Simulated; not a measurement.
Values are calculated unless marked as measured or tabulated.
All-electron atom: Cl9+ in [He] 2s2 2p4.

Level of theory: scalar-relativistic Kohn-Sham, exchange-only r2SCAN, spin-polarised, spherical densities, finite nucleus; open shells are filled with parallel spins first; meta-GGA in the generalised Kohn-Sham scheme; Fermi nuclear charge, rms radius 3.3654 fm (a radial shooting solver on a logarithmic mesh with Libxc functionals).

Energy parts (eV):
total: -11391.754
kinetic: 11462.068
electron-nucleus: -25050.767
Hartree: 2768.771
exchange: -571.825

Orbitals (lengths in bohr, moments of r in powers of bohr; r(max) is where P^2 peaks):
| orbital | occ. | eigenvalue (eV) | r(max) |
|---|---|---|---|
| 1s up | 1 | -3053.175 | 0.05947 |
| 1s down | 1 | -3046.010 | 0.05941 |
| 2s up | 1 | -498.0601 | 0.3490 |
| 2s down | 1 | -485.4165 | 0.3514 |
| 2p up | 3 | -441.7710 | 0.2864 |
| 2p down | 1 | -426.2601 | 0.2899 |

The highest occupied level is 2p down at -426.26 eV. For comparison, the ionisation energy in NIST's Atomic Spectra Database is 456.7 eV (semi-empirical). In exact Kohn-Sham theory the highest level is minus the ionisation energy, but local and semilocal functionals leave it too shallow, through self-interaction and a potential that decays too fast; potentials with the right tail come closer. Summed over all electrons, <r^2> = 1.119 bohr^2, which gives a Langevin (diamagnetic) susceptibility term of -0.886 x 10^-6 cm^3/mol. The spin density at the nucleus is -0.714 e/bohr^3 (1s -5.875, 2s 5.161).

Cost: the calculation behind this took 0.06 s on one thread (processor not recorded).
